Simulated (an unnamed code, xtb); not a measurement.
C3H3N3S: 6 structures ranked

6 gas-phase structures of C3H3N3S, from a drawn sample of its isomers (lower ones may exist). Each was relaxed with GFN2-xTB; where two conformers were screened, the lower at r2SCAN-D4/def2-SVP is listed:

A. `[H]/N=C\c1nncs1`, a singlet
B. `C=Nc1cnns1`, a singlet
C. `[H]/N=C\c1cnsn1`, a singlet
D. `[H]/N=C/c1cnsn1`, a singlet
E. `[H]/N=C/c1nncs1`, a singlet
F. `[H]/N=C\c1ncsn1`, a singlet

Question: Which do you expect lowest at r2SCAN-D4/def2-SVP, and how would the others follow?

Answer: Calculated order at r2SCAN-D4/def2-SVP: F (0.0), D (22.9), C (30.4), E (51.3), A (63.5), B (125.8) kJ/mol.

Energies above the lowest of each column, in kJ/mol; the last columns are at PBE-D3(BJ)/def2-SVP geometries and were run for some of them only (a dash: not run or not comparable):

```
structure  GFN2-xTB  HF/STO-3G  r2SCAN-D4/def2-SVP  PBE-D3(BJ)/def2-SVP  CCSD(T)/def2-SVP + ΔMP2/def2-TZVPP
        F       0.0        0.0                 0.0                  0.0                                 0.0
        D      16.8       31.6                22.9                 21.1                                11.8
        C      15.4       28.1                30.4                    –                                   –
        E      58.1       38.5                51.3                 48.5                                63.2
        A      57.1       49.8                63.5                    –                                   –
        B      63.8      106.3               125.8                    –                                   –
```

Every level run on F puts it lowest or level with the lowest. Some further structures that were screened fall inside this span and aren't listed. Flexible structures stand in one conformer each, not always the lowest. Frequencies (GFN2-xTB) were run for D, E, F alone. The ΔMP2 step shifts differences by up to 21.8 kJ/mol, which makes them less sure. ΔMP2 is the change of the MP2 energy from the smaller to the larger basis.

Over these structures GFN2-xTB departs from r2SCAN-D4/def2-SVP by 16.5 kJ/mol on average once a common shift is removed. The r2SCAN-D4/def2-SVP energy: about 2.1 s on a shared host. (unnamed code, xtb 6.7.1.)

Hardware used for the timed run behind this: 2 threads of Intel Xeon at 2.7 GHz. The machine was shared with other jobs.
